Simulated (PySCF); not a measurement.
Isomers or forms in the set C2B10H12. All species are isolated molecules in the gas phase. Each species was relaxed from one start; no search for lower structures was made at this level.

Computed with PBE0-D3(BJ)/def2-SVP // B3LYP-D3(BJ)/def2-SVP in PySCF. All candidates: neutral, multiplicity 1. Delta-SCF ions had no search for a lower state. 

The vertical ionisation energy (Delta-SCF) is 10.81 eV, the dipole moment is 0.00 D and the HOMO is -9.13 eV.

Problem. Identify which member has these values.
(A) para-carborane
(B) ortho-carborane
(C) meta-carborane

Solution. A, para-carborane. The others give meta-carborane: 10.75 eV, 2.74 D, -9.08 eV; ortho-carborane: 10.67 eV, 4.36 D, -8.98 eV
